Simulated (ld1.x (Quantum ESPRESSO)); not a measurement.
Logarithmic derivatives: Am (Z = 95), ultrasoft

- Element: americium
- Generator: ld1.x (Quantum ESPRESSO) 7.5
- Type: ultrasoft
- Functional: PBE
- Relativity: scalar-relativistic
- Frozen core: [Xe] 4f14 5d10
- Valence charge: 17
- Reference configuration: 5f7 6s2 6p6 6d0 7s2 7p0
- Partial waves: 6s (bound): rcut 1.80, rcutus 2.45 bohr; 7s (bound): rcut 1.80, rcutus 2.45 bohr; 6p (bound): rcut 2.30, rcutus 3.08 bohr; 7p (bound, empty): rcut 2.30, rcutus 3.08 bohr; 6d (bound, empty): rcut 2.25, rcutus 2.90 bohr; 6d channel at 1.8 Ry: rcut 2.25, rcutus 2.90 bohr; 5f (bound): rcut 1.20, rcutus 1.40 bohr; 5f channel at 0.8 Ry: rcut 1.20, rcutus 1.40 bohr
- Local potential: all-electron potential smoothed inside 1.60 bohr (lloc = -2)
- Core correction: Bessel-smoothed model core inside 1.10 bohr
- Augmentation charge: PSQ, radius 1.15 bohr

The phase is arctan(r·u′/u) with u = r·R(r), unwrapped; energies in Ry, scanned from -6 to 5 Ry. A pole is an energy at which the radial function vanishes at the test radius. The pseudo phase is shifted by a multiple of π to meet the all-electron one at the reference energy, and phase errors are pseudo minus all-electron; the curves can meet again beyond the range given. Levels narrower than the energy grid can be missing from the lists of poles.

For each channel, where are the poles, and over which energies does the pseudopotential scatter like the atom?

```csv
channel,radius (bohr),reference energy (Ry),"poles, all-electron","poles, pseudo",unbroken range about the reference energy with phases within 0.05 rad,phase error 1 Ry above the reference energy (rad)
s,3.37,-0.28,"-3.72, 1.37","-3.72, 1.33, 2.97",below 2.1,-0.003
p,3.37,-0.07,"-1.59, 2.82","-3.26, -1.59, 2.27",-3.0 to 0.5,-0.116
d,3.37,-0.09,0.59,0.59,the whole range,+0.000
f,3.37,-0.19,"-0.14, 3.08","-0.14, 3.08",the whole range,+0.000
```

The ghost test of this file was not conclusive. Its overlap operator is not positive definite in a basis up to 400 Ry (lowest eigenvalue p -0.18), so the file is unfit for use: the generalised eigenproblem breaks down once the basis is large enough, and its test numbers describe a broken file.

Phases in the f channel:

| E (Ry) | all-electron | pseudo |
| --- | --- | --- |
| -6.00 | 1.454 | 1.454 |
| -5.48 | 1.449 | 1.449 |
| -4.96 | 1.444 | 1.444 |
| -4.44 | 1.437 | 1.437 |
| -3.92 | 1.429 | 1.429 |
| -3.40 | 1.420 | 1.420 |
| -2.88 | 1.409 | 1.409 |
| -2.36 | 1.395 | 1.395 |
| -1.84 | 1.377 | 1.377 |
| -1.32 | 1.349 | 1.349 |
| -0.80 | 1.302 | 1.302 |
| -0.28 | 0.969 | 0.969 |
| 0.24 | -1.876 | -1.876 |
| 0.76 | -2.098 | -2.098 |
| 1.28 | -2.935 | -2.935 |
| 1.80 | -4.246 | -4.246 |
| 2.32 | -4.556 | -4.556 |
| 2.84 | -4.675 | -4.675 |
| 3.36 | -4.750 | -4.750 |
| 3.88 | -4.820 | -4.820 |
| 4.40 | -4.920 | -4.920 |
| 4.92 | -5.172 | -5.175 |

Timing: the run behind this needed 2.2 s on one thread (processor not recorded).
